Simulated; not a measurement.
All-electron atom: Es3+ in [Rn] 5f10.

Method: scalar-relativistic Kohn-Sham, LDA (Slater exchange, Perdew-Wang correlation), spin-polarised, spherical densities, finite nucleus; open shells are filled with parallel spins first (spin-orbit coupling, left out, can overturn this in heavy ions); Fermi nuclear charge, rms radius 5.85 fm (estimated from 0.836 A^(1/3) + 0.57 fm); computed with a radial shooting solver on a logarithmic mesh with Libxc functionals.

Energy parts (eV):
| part | energy |
|---|---|
| total | -919110.14 |
| kinetic | 1116495.83 |
| electron-nucleus | -2357225.06 |
| Hartree | 335853.27 |
| exchange-correlation | -14234.17 |

Orbitals (lengths in bohr, moments of r in powers of bohr; <r^-3> diverges for s and p1/2):
orbital	occ.	eigenvalue (eV)	<r^-3>
1s down	1	-138917.5	-
1s up	1	-138917.5	-
2s up	1	-26760.43	-
2s down	1	-26760.40	-
2p up	3	-21628.96	65280
2p down	3	-21628.93	65280
3s up	1	-6934.325	-
3s down	1	-6933.773	-
3p up	3	-5533.616	16300
3p down	3	-5533.037	16300
3d up	5	-4449.777	1685
3d down	5	-4449.303	1685
4s up	1	-1860.823	-
4s down	1	-1860.417	-
4p up	3	-1404.495	4456
4p down	3	-1404.117	4456
4d up	5	-992.0789	425.9
4d down	5	-991.6613	425.9
4f up	7	-572.0711	98.01
4f down	7	-571.4922	98.01
5s up	1	-450.0193	-
5s down	1	-448.3059	-
5p up	3	-303.6744	1147
5p down	3	-301.5749	1152
5d up	5	-163.0200	91.89
5d down	5	-160.6497	92.29
6s up	1	-88.1815	-
6s down	1	-86.1706	-
6p up	3	-53.2394	184.7
6p down	3	-51.8031	179.0
5f up	7	-35.1395	11.27
5f down	3	-32.8946	11.10

The highest occupied level is 5f down at -32.895 eV. The electron density at the nucleus is 1.25e+07 e/bohr^3 (large components only). The density falls to 0.001 e/bohr^3 at r = 3.33 bohr. The spin density at the nucleus is -14.24 e/bohr^3 (1s 0.01, 2s -3.71, 3s -15.61, 4s 11.07, 5s -54.79, 6s 48.79).

Run time: the run behind this took 2 s of wall time on one thread (processor not recorded).
